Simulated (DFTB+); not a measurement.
DFTB+ input (SCC-DFTB): The folder sk holds the Slater-Koster set scc that CP2K ships.

```
Geometry = xyzFormat {
3

O     -0.00000000    -0.00000000    -1.13481261
C      0.00000000     0.00000000     0.04054995
N      0.00000000     0.00000000     1.26217160
}
Hamiltonian = DFTB {
  SCC = Yes
  SCCTolerance = 1e-8
  MaxSCCIterations = 300
  Charge = -1
  SlaterKosterFiles = Type2FileNames {
    Prefix = "sk/"
    Separator = ""
    Suffix = ".spl"
    LowerCaseTypeName = Yes
  }
  MaxAngularMomentum {
    C = "p"
    N = "p"
    O = "p"
  }
  Filling = Fermi { Temperature [K] = 0 }
}
ParserOptions { ParserVersion = 14 }
```

Output:

```
|===============================================================================
|
|  DFTB+ development version
|
|  Copyright (C) 2006 - 2025  DFTB+ developers group
|
|===============================================================================
|
|  When publishing results obtained with DFTB+, please cite the following
|  reference:
|
|    Recent Developments in DFTB+, a Software Package for Efficient Atomistic
|    Quantum Mechanical Simulations, J. Phys. Chem. A 129, 5373−5390 (2025).
|    [https://doi.org/10.1021/acs.jpca.5c01146]
|
|  You should also cite additional publications crediting the parametrization
|  data you use. Please consult the documentation of the SK-files for the
|  references.
|
|===============================================================================

Reading input file 'dftb_in.hsd'
Parser version: 14

--------------------------------------------------------------------------------
Reading SK-files:
./sk/oo.spl
./sk/oc.spl
./sk/on.spl
./sk/cc.spl
./sk/cn.spl
./sk/nn.spl
Done.

Processed input in HSD format written to 'dftb_pin.hsd'

Starting initialization...
--------------------------------------------------------------------------------
WARNING!
-> Dipole printed for a charged system : origin dependent quantity
Mode:                        Static calculation
Self consistent charges:     Yes
SCC-tolerance:                 0.100000E-07
Max. scc iterations:                    300
Shell resolved Hubbard:      No
Spin polarisation:           No
Nr. of up electrons:             8.000000
Nr. of down electrons:           8.000000
Periodic boundaries:         No
Electronic solver:           Relatively robust
Mixer:                       Broyden mixer
Mixing parameter:                  0.200000
Nr. of chrg. vec. in memory:            300
Max. SCC-cycles:                        300
Electronic temperature:              0.100000E-07 H      0.272114E-06 eV
Initial charges:             Set automatically (system chrg:  -0.100E+01)
Included shells:             O:  s, p
                             C:  s, p
                             N:  s, p
Extra options:
                             Mulliken analysis

--------------------------------------------------------------------------------

***  Geometry step: 0

 iSCC Total electronic   Diff electronic      SCC error
    1   -0.77430546E+01    0.00000000E+00    0.10265890E+01
    2   -0.77868810E+01   -0.77430546E+01    0.67129784E+00
    3   -0.78008322E+01   -0.43826439E-01    0.14863512E+00
    4   -0.78024950E+01   -0.13951211E-01    0.10979536E+00
    5   -0.78034821E+01   -0.16627979E-02    0.94241771E-02
    6   -0.78034913E+01   -0.98711648E-03    0.52737761E-03
    7   -0.78034914E+01   -0.92162459E-05    0.12989766E-05
    8   -0.78034914E+01   -0.29832342E-07    0.33039578E-07
>> Charges saved for restart in charges.bin
    9   -0.78034914E+01   -0.89706020E-13    0.12234658E-11

Total Energy:                       -7.4158361588 H         -201.7952 eV
Extrapolated to 0K:                 -7.4158361588 H         -201.7952 eV
Total Mermin free energy:           -7.4158361588 H         -201.7952 eV
Force related energy:               -7.4158361588 H         -201.7952 eV

 Fermi distribution function

Calculation with static geometry

********************************************************************************
 iSCC Total electronic   Diff electronic      SCC error
    9   -0.78034914E+01   -0.89706020E-13    0.12234658E-11
********************************************************************************

 Total charge:    -1.00000000

 Atomic gross charges (e)
 Atom           Charge
    1      -0.54231930
    2       0.32417692
    3      -0.78185762

Nr. of electrons (up):     16.00000000
Atom populations (up)
 Atom       Population
    1       6.54231930
    2       3.67582308
    3       5.78185762

l-shell populations (up)
 Atom Sh.   l       Population
    1   1   0       1.74228730
    1   2   1       4.80003200
    2   1   0       1.06636148
    2   2   1       2.60946160
    3   1   0       1.65174152
    3   2   1       4.13011610

Orbital populations (up)
 Atom Sh.   l   m       Population  Label
    1   1   0   0       1.74228730  s
    1   2   1  -1       1.69031187  p_y
    1   2   1   0       1.41940826  p_z
    1   2   1   1       1.69031187  p_x
    2   1   0   0       1.06636148  s
    2   2   1  -1       0.90654151  p_y
    2   2   1   0       0.79637858  p_z
    2   2   1   1       0.90654151  p_x
    3   1   0   0       1.65174152  s
    3   2   1  -1       1.40314662  p_y
    3   2   1   0       1.32382287  p_z
    3   2   1   1       1.40314662  p_x

Fermi level:                         0.2360660379 H            6.4237 eV
Band energy:                        -2.2164785156 H          -60.3134 eV
TS:                                  0.0000000000 H            0.0000 eV
Band free energy (E-TS):            -2.2164785156 H          -60.3134 eV
Extrapolated E(0K):                 -2.2164785156 H          -60.3134 eV
Input / Output electrons (q):     16.0000000000     16.0000000000

Energy H0:                          -8.0019201213 H         -217.7433 eV
Energy SCC:                          0.1984287458 H            5.3995 eV
Total Electronic energy:            -7.8034913755 H         -212.3438 eV
Repulsive energy:                    0.3876552167 H           10.5486 eV
Total energy:                       -7.4158361588 H         -201.7952 eV
Extrapolated to 0:                  -7.4158361588 H         -201.7952 eV
Total Mermin free energy:           -7.4158361588 H         -201.7952 eV
Force related energy:               -7.4158361588 H         -201.7952 eV

Non-constrained calculation

SCC converged

Warning: dipole moment is not defined absolutely!
Dipole moment:    0.00000000    0.00000000   -0.67701767 au
Dipole moment:    0.00000000    0.00000000   -1.72080742 Debye
```

The dipole moment of an ion depends on the origin.
